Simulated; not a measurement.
The gradient vanishes at this geometry of HfF(OH)3 (point group C3v).

```xyz
8

Hf    -0.0756     0.0000     0.3606
F     -0.4668     0.0000     2.2440
O      1.8319     0.0000     0.1421
H      2.7525     0.0000    -0.0932
O     -0.8458     1.5792    -0.4141
H     -1.1751     2.3179    -0.9127
O     -0.8458    -1.5792    -0.4141
H     -1.1751    -2.3180    -0.9127
```
Charge 0, spin multiplicity 1.

Q: A frequency calculation with PBE0/def2-TZVP with def2 ECPs, restricted follows. What does it show?

A: First-order saddle, 102i cm⁻¹. Modes (cm⁻¹): 102i, 141, 141, 157, 167, 167, 183, 183, 222, 223, 246, 618, 684, 684, 721, 4035, 4035, 4040. The lowest imaginary mode moves mainly H8, H6, H4. Stepping along it and relaxing lowers the energy by 0.04 kcal/mol: the bonds are kept, in a shape that is tetrahedral (that point against this one: another conformation or arrangement), and the point group is then C3 (minimum). Spin–orbit coupling is left out, which matters for heavy atoms.
